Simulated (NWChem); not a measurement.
```
                 SMILES    formula       geometry optimised at
-  --------------------  ---------  --------------------------
A      O[SiH2]O[SiH2]Cl  Si2H5O2Cl  B3LYP/6-31G* (spherical d)
B  O1[SiH2]N=[C]1[GeH3]  CH5GeNOSi               PBE0/def2-SVP
C     O[SiH](O)[SiH2]Cl  Si2H5O2Cl  B3LYP/6-31G* (spherical d)
D  [GeH2]([SiH3])[O]C#N  CH5GeNOSi               PBE0/def2-SVP
```

### Question
Rank by dipole moment, lowest first, as NWChem gives it at LDA (Slater exchange, VWN5)/def2-TZVP. Flexible species stand in one conformer each, which need not be the lowest.

### Answer
A (0.40 D), B (1.07 D), C (1.48 D), D (5.32 D)
